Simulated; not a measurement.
A set of 12 reactions (substitution), with CCSD(T)/CBS values in kJ/mol:

```
                                                                                                               reaction    ΔE
                                                                      `COB(C)S` + `C[SiH](S)S` → `CS[SiH](C)S` + `COBS`  60.8
                                                                        `C=CSC` + `[OH][GaH2]` → `C=C[O][GaH2]` + CH₃SH  29.9
                                                    `Cc1ccncc1C` + `O[SiH2][SiH2]Cl` → `CO[SiH2][SiH2]Cl` + `Cc1cccnc1`  69.9
                                                              `C=CCC(C)C` + `[SiH3]O[Si]S` → `CS[Si]O[SiH3]` + `C=CCCC`  13.4
                                                                 `CNC(C)=S` + `[OH][GeH3]` → `CC(=S)[O][GeH3]` + CH₃NH₂  54.6
                           `[CH3][Ge]([NH2])([NH2])[NH2]` + `S[SiH2][SeH]` → `CS[SiH2][SeH]` + `[NH2][GeH]([NH2])[NH2]`  49.4
                                                           `O[SiH2][CH2][GeH2][OH]` + HBr → `O[SiH2]CBr` + `[OH][GeH3]`  82.2
                                                          `CB[SiH]([SiH3])Cl` + `CCNC` → `CCN(C)C` + `B[SiH]([SiH3])Cl`  74.7
                                                                           `NCC[SiH2]N` + H₂Te → `NC[TeH]` + `C[SiH2]N`  -8.7
                                                       `CNC(O)O` + `[OH][Al]([F])[Cl]` → `C[O][Al]([F])[Cl]` + `NC(O)O`  24.7
`C[O][Mo]([OH])([F])([F])([F])[Cl]` + `[OH][In]([Cl])[Cl]` → `C[O][In]([Cl])[Cl]` + `[OH][Mo]([OH])([F])([F])([F])[Cl]`  58.6
                                                                   `CNC(C)O` + `[OH][Cd][OH]` → `C[O][Cd][OH]` + `CNCO`  85.4
```

Calculated with an electronic-structure code (gas phase, PBE0-D4/def2-TZVP geometries, no zero-point term in ΔE). CBS: MP2 limit from def2 TZ/QZ plus the TZ coupled-cluster correction, frozen cores. This one scheme is used for every species. Functionals use def2-TZVPP. B3LYP here is the variant with VWN-RPA as its local correlation; programs differ in this. Elements past krypton have def2 core potentials. For Br, Cd, Ga, Ge, In, Mo, Se, Te outer-core shells are correlated without core-valence functions, which leaves a few kJ/mol of doubt a bond. Scalar relativity is left out up to krypton. Each species was taken in one conformer, which may not be the lowest.

Q: Give the mean, mean absolute and largest difference (level minus CCSD(T)/CBS, kJ/mol) for: r2SCAN-D4, PBE0-D4, ωB97X-V, ωB97M-V, B2PLYP, PBE0, B3LYP, MP2/def2-TZVPP, CCSD/def2-TZVPP, CCSD(T)/def2-TZVPP, HF/def2-QZVPP, SCS-MP2/def2-QZVPP, HF/CBS(def2), MP2/CBS(def2). (Best estimate.)

A: The calculation gave: 
| level | mean | mean absolute | largest |
| --- | --- | --- | --- |
| r2SCAN-D4 | -1.2 | 3.7 | -7.8 |
| PBE0-D4 | -1.5 | 4.0 | -8.4 |
| ωB97X-V | -2.8 | 4.2 | -8.9 |
| ωB97M-V | -1.1 | 3.1 | -7.8 |
| B2PLYP | -3.4 | 4.2 | -11.5 |
| PBE0 | -2.7 | 5.4 | -10.9 |
| B3LYP | -6.7 | 8.0 | -18.5 |
| MP2/def2-TZVPP | 3.1 | 3.5 | 11.7 |
| CCSD/def2-TZVPP | -0.7 | 3.7 | 6.9 |
| CCSD(T)/def2-TZVPP | -0.3 | 2.7 | -5.2 |
| HF/def2-QZVPP | -8.8 | 10.3 | -22.2 |
| SCS-MP2/def2-QZVPP | -0.8 | 2.4 | 6.1 |
| HF/CBS(def2) | -8.9 | 10.4 | -22.3 |
| MP2/CBS(def2) | 3.3 | 4.3 | 11.0 |

The largest T1 diagnostic in the set is 0.025, for `[OH][Mo]([OH])([F])([F])([F])[Cl]` (customary mark 0.02).

CCSD(T)/CBS is a level of theory with its own doubt, and the functionals carry their triple-zeta basis error, so these figures describe this set and don't rank the functionals.

Wall-clock times of runs on species here (2 to 18 atoms): PBE0-D4/def2-TZVPP single point (47 runs), 0.25 to 17 s each on 2 to 4 threads, plus one NVIDIA H100 GPU for 7 of the runs; CCSD(T)/def2-QZVPP single point (7 runs), 3 to 29 s each on 2 to 4 threads, plus one NVIDIA H100 GPU for 3 of the runs; wB97X-V/def2-TZVPP single point (47 runs), 0.75 to 31 s each on 2 to 4 threads, plus one NVIDIA H100 GPU for 7 of the runs; wB97M-V/def2-TZVPP single point (47 runs), 0.95 to 41 s each on 2 to 4 threads, plus one NVIDIA H100 GPU for 7 of the runs; PBE0-D4/def2-TZVP relaxation (47 runs), 1.4 s to 4.3 min each on 2 to 4 threads, plus one NVIDIA H100 GPU for 9 of the runs; PBE0-D4/def2-TZVP vibrational analysis (35 runs), 1.5 s to 4.2 min each on 2 to 4 threads, plus one NVIDIA H100 GPU for 3 of the runs. They ran on various AMD EPYC, Arm Neoverse and Intel Xeon processors (where recorded). Some hosts and some GPUs were shared, and the program was a development build.
